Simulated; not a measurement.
Diatomic AsF+, multiplicity 2 (lowest of 2S+1 = 2, 4 at CCSD(T)/def2-TZVPP on PBE0 minima; our sources give no spin for the ground state, which may be another). No spin–orbit coupling. As is treated without relativity.

Seven points along R, fitted to fifth degree in 1/R; most abundant isotopes. In def2 and cc sets the state is the lowest found near the PBE0 minimum, followed along R.

Correlated levels freeze the inner cores; with def2 sets outer-core shells near the valence are correlated too. CBS: X⁻³ extrapolation of the correlation energy, Hartree–Fock from the larger set.

The values were computed with an electronic-structure code (Gaussian basis) for Hartree–Fock, density functionals and correlated methods. Values without a source in brackets are computed.

| level | r_e (Å) | ω_e (cm⁻¹) | ω_e x_e (cm⁻¹) |
|---|---|---|---|
| SVWN5/def2-TZVPP | 1.662 | 825 | 3.4 |
| r2SCAN/def2-TZVPP | 1.663 | 830 | 3.4 |
| PBE0/def2-TZVPP | 1.659 | 843 | 3.3 |
| BHLYP/def2-TZVPP | 1.647 | 871 | 3.4 |
| wB97X-V/def2-TZVPP | 1.658 | 855 | 3.2 |
| CCSD/def2-QZVPP | 1.646 | 865 | 3.3 |
| CCSD(T)/def2-TZVPP | 1.660 | ? | 3.4 |
| CCSD(T)/CBS(def2-TZVPP, def2-QZVPP) | ? | ? | 3.5 |

Q: Some entries are withheld; supply them.

A: 
- CCSD(T)/CBS(def2-TZVPP, def2-QZVPP), r_e (Å): 1.652
- CCSD(T)/CBS(def2-TZVPP, def2-QZVPP), ω_e (cm⁻¹): 848
- CCSD(T)/def2-TZVPP, ω_e (cm⁻¹): 839

The program is a first-principles code.
